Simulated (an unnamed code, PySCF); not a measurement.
Energy difference 2 R1 → P1, each structure at its B3LYP-D3(BJ)/def2-TZVP stationary point, reached from a drawn start (curvature not checked).
R1: H2 (SMILES [H][H]), charge 0, multiplicity 1.
P1, H4 (SMILES [H][H].[H][H]) (charge 0, multiplicity 1):
```xyz
4

H     -1.8594     0.0000    -0.3719
H     -1.8594     0.0000     0.3719
H      1.8594     0.0000    -0.3719
H      1.8594     0.0000     0.3719
```

```tsv
level	reaction energy (kcal/mol)	minus CCSD(T)/aug-cc-pVQZ
HF/aug-cc-pVDZ	0.04	0.07
PBE-D4/def2-TZVPPD	-0.11	-0.08
BLYP-D3(BJ)/def2-TZVPPD	0.04	0.08
revPBE-D3(BJ)/def2-TZVPPD	-0.10	-0.07
PBE0-D3(BJ)/def2-TZVPPD	-0.09	-0.05
PBE0-D4/def2-TZVPPD	-0.08	-0.05
BHLYP/def2-TZVPPD	0.05	0.08
M06-2X/def2-TZVPPD	-0.10	-0.06
CAM-B3LYP/def2-TZVPPD	0.03	0.07
wB97X-V/def2-TZVPPD	-0.03	0.00
MP2/aug-cc-pVQZ	-0.02	0.01
SCS-MP2/aug-cc-pVTZ	-0.02	0.02
CCSD/aug-cc-pVTZ	-0.03	0.00
CCSD(T)/aug-cc-pVQZ	-0.03	0.00
```

 The comparison column counts from a level with limits of its own.

P less R. No zero-point or thermal terms. One arrangement of each flexible species, with no search for the lowest. No counterpoise correction.

Codes used: unnamed code (Gaussian orbitals); PySCF for M06-2X and the D3/D4 terms. No computed number here is a measurement.

The unnamed code is a quantum-chemistry and plane-wave program.
